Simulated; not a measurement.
# Nudged elastic band run: C2H3OSi, charge -1

input.yaml

```yaml
crystal:
  periodic: [false, false, false]
  atoms:
    - { symbol: C, position_ang: [-0.752259, 1.226248, -0.273228] }
    - { symbol: C, position_ang: [0.008615, 0.339128, 0.350485] }
    - { symbol: Si, position_ang: [1.028231, -0.718668, 1.308133] }
    - { symbol: O, position_ang: [1.211722, -2.137284, 0.281721] }
    - { symbol: H, position_ang: [-0.360719, 2.011259, -0.944798] }
    - { symbol: H, position_ang: [-1.852603, 1.267643, -0.183163] }
    - { symbol: H, position_ang: [0.717013, -1.988326, -0.53914] }
total_charge: -1
basis:
  gaussian: { orbitals: "6-31G*" }
hamiltonian:
  xc: b3lyp
neb:
  order_check: false
  images: 5
  f_tol: 0.05
  max_iterations: 60
  final_atoms:
    - { symbol: C, position_ang: [-0.84916786, 1.43821687, -0.25686917] }
    - { symbol: C, position_ang: [-0.12303527, 0.41478845, 0.16373588] }
    - { symbol: Si, position_ang: [0.87581569, -0.78208667, 0.95094381] }
    - { symbol: O, position_ang: [0.96039495, -2.11885242, -0.19637544] }
    - { symbol: H, position_ang: [-0.44193487, 2.28384403, -0.83818363] }
    - { symbol: H, position_ang: [-1.93392064, 1.53779087, -0.07714704] }
    - { symbol: H, position_ang: [1.51184801, -2.77370112, 0.25390558] }
  initial_path:
    images:
      - { positions_ang: [[-0.752259, 1.226248, -0.273228], [0.008615, 0.339128, 0.350485], [1.028231, -0.718668, 1.308133], [1.211722, -2.137284, 0.281721], [-0.360719, 2.011259, -0.944798], [-1.852603, 1.267643, -0.183163], [0.717013, -1.988326, -0.53914]] }
      - { positions_ang: [[-0.75775396, 1.27214422, -0.27035788], [0.05991352, 0.38208256, 0.2279544], [0.92485756, -0.73592989, 1.25128296], [1.06867005, -2.18005598, 0.27874678], [-0.44941403, 2.07141841, -0.9595177], [-1.83566699, 1.31378952, -0.06583652], [0.98939385, -2.12344883, -0.46226203]] }
      - { positions_ang: [[-0.76324893, 1.31804045, -0.26748775], [0.11121205, 0.42503711, 0.1054238], [0.82148411, -0.75319179, 1.19443292], [0.92561811, -2.22282796, 0.27577255], [-0.53810906, 2.13157781, -0.97423741], [-1.81873098, 1.35993603, 0.05148995], [1.26177471, -2.25857166, -0.38538407]] }
      - { positions_ang: [[-0.76874389, 1.36393667, -0.26461763], [0.16251057, 0.46799167, -0.0171068], [0.71811067, -0.77045368, 1.13758288], [0.78256616, -2.26559994, 0.27279833], [-0.62680409, 2.19173722, -0.98895711], [-1.80179498, 1.40608255, 0.16881643], [1.53415556, -2.39369449, -0.3085061]] }
      - { positions_ang: [[-0.79555188, 1.38869674, -0.26203481], [0.06732862, 0.45025726, 0.04317409], [0.77067901, -0.77433135, 1.07536986], [0.84184242, -2.2166841, 0.11640708], [-0.56518102, 2.22243949, -0.93869929], [-1.84583686, 1.44998532, 0.08682861], [1.52671971, -2.52036337, -0.12103554]] }
      - { positions_ang: [[-0.82235987, 1.4134568, -0.25945199], [-0.02785332, 0.43252285, 0.10345499], [0.82324735, -0.77820901, 1.01315684], [0.90111869, -2.16776826, -0.03998418], [-0.50355794, 2.25314176, -0.88844146], [-1.88987875, 1.4938881, 0.00484078], [1.51928386, -2.64703224, 0.06643502]] }
      - { positions_ang: [[-0.84916786, 1.43821687, -0.25686917], [-0.12303527, 0.41478845, 0.16373588], [0.87581569, -0.78208667, 0.95094381], [0.96039495, -2.11885242, -0.19637544], [-0.44193487, 2.28384403, -0.83818363], [-1.93392064, 1.53779087, -0.07714704], [1.51184801, -2.77370112, 0.25390558]] }
```

Run as:

```bash
$ dft run input.yaml --threads 1 --pin off --max-ram 2048MiB --backend cpu --events-out ev --progress --plain --runs-dir out
```

Output, in part (warnings, iteration lines, the closing report on the highest movable image, with atoms numbered from 0):

```
NEB end point (image 0): max|allowed force component| = 2.482e-3 eV/Å (the criterion of neb.relax_end_points is 1.000e-2)
NEB end point (image 6): max|allowed force component| = 3.984e-3 eV/Å (the criterion of neb.relax_end_points is 1.000e-2)
NEB iter   1: max|band force component| = 2.539e1 eV/Å  barrier→ = 2.5714 eV  barrier← = 2.4750 eV  Δτ_max = 0.1972 Å  (182 SCF iters)
NEB iter   2: max|band force component| = 9.034e-1 eV/Å  barrier→ = 0.4090 eV  barrier← = 0.3126 eV  Δτ_max = 0.2000 Å  (175 SCF iters)
NEB iter   3: max|band force component| = 1.193e0 eV/Å  barrier→ = 0.2853 eV  barrier← = 0.1889 eV  Δτ_max = 0.0994 Å  (153 SCF iters)
NEB iter   4: max|band force component| = 8.777e-1 eV/Å  barrier→ = 0.2594 eV  barrier← = 0.1630 eV  Δτ_max = 0.0913 Å  (152 SCF iters)
NEB iter   5: max|band force component| = 9.856e-1 eV/Å  barrier→ = 0.2421 eV  barrier← = 0.1457 eV  Δτ_max = 0.0460 Å  (152 SCF iters)
NEB iter   6: max|band force component| = 9.245e-1 eV/Å  barrier→ = 0.2239 eV  barrier← = 0.1275 eV  Δτ_max = 0.0457 Å  (154 SCF iters)
NEB iter   7: max|band force component| = 5.881e-1 eV/Å  barrier→ = 0.1984 eV  barrier← = 0.1019 eV  Δτ_max = 0.0458 Å  (156 SCF iters)
NEB iter   8: max|band force component| = 3.763e-1 eV/Å  barrier→ = 0.1906 eV  barrier← = 0.0942 eV  CI = image 3  Δτ_max = 0.0237 Å  (157 SCF iters)
NEB iter   9: max|band force component| = 1.677e-1 eV/Å  barrier→ = 0.1882 eV  barrier← = 0.0918 eV  CI = image 3  Δτ_max = 0.0447 Å  (150 SCF iters)
NEB iter  10: max|band force component| = 4.347e-1 eV/Å  barrier→ = 0.1896 eV  barrier← = 0.0931 eV  CI = image 3  Δτ_max = 0.0231 Å  (155 SCF iters)
NEB iter  11: max|band force component| = 1.629e-1 eV/Å  barrier→ = 0.1898 eV  barrier← = 0.0934 eV  CI = image 3  Δτ_max = 0.0459 Å  (150 SCF iters)
NEB iter  12: max|band force component| = 8.180e-1 eV/Å  barrier→ = 0.1889 eV  barrier← = 0.0925 eV  CI = image 3  Δτ_max = 0.0229 Å  (152 SCF iters)
NEB iter  13: max|band force component| = 2.370e-1 eV/Å  barrier→ = 0.1890 eV  barrier← = 0.0925 eV  CI = image 3  Δτ_max = 0.0140 Å  (148 SCF iters)
NEB iter  14: max|band force component| = 6.763e-2 eV/Å  barrier→ = 0.1890 eV  barrier← = 0.0925 eV  CI = image 3  Δτ_max = 0.0019 Å  (142 SCF iters)
NEB iter  15: max|band force component| = 4.840e-2 eV/Å  barrier→ = 0.1890 eV  barrier← = 0.0925 eV  CI = image 3  Δτ_max = 0.0000 Å  (248 SCF iters)
Total energy: -12046.19025541 eV, -442.6893266854 hartree
Atom 0 at    -0.824633     1.352369    -0.255804 Å, force     0.014582    -0.008782    -0.001725 eV/Å
Atom 1 at    -0.080749     0.382698     0.254689 Å, force    -0.005284     0.009390     0.001630 eV/Å
Atom 2 at     0.935565    -0.747014     1.133532 Å, force    -0.004452    -0.002520    -0.003025 eV/Å
Atom 3 at     0.780921    -2.272613     0.238293 Å, force     0.009195     0.003617    -0.000934 eV/Å
Atom 4 at    -0.466708     2.054297    -1.026766 Å, force    -0.001812    -0.000157     0.000748 eV/Å
Atom 5 at    -1.870969     1.538132     0.035676 Å, force    -0.005363     0.000194     0.001793 eV/Å
Atom 6 at     1.526572    -2.307870    -0.379610 Å, force    -0.006865    -0.001742     0.001514 eV/Å
Dipole moment:    -0.028612     0.034516    -0.490110 e Å
```

The forces met the threshold. A vibrational analysis at the climbing image gives one clearly imaginary mode, 295i cm⁻¹: a first-order saddle point. Limits of this set-up: an anion without diffuse functions, the dipole of an ion depends on the origin.

Final band (atoms are numbered from 1 in the order of the input):

```
image  path coordinate (Å)  energy (kcal/mol)  dihedral C2–Si3–O4–H7 (°)
    0                 0.00                0.0                          0
    1                 0.40                0.9                         22
    2                 0.80                3.2                         57
    3                 1.20                4.4                         95
    4                 1.54                3.8                        124
    5                 1.89                2.7                        152
    6                 2.23                2.2                       -180
```

The run took 100 s on 1 thread of Intel(R) Xeon(R) 6975P-C (Granite Rapids), with other jobs on the host, peak memory 0.24 GiB.
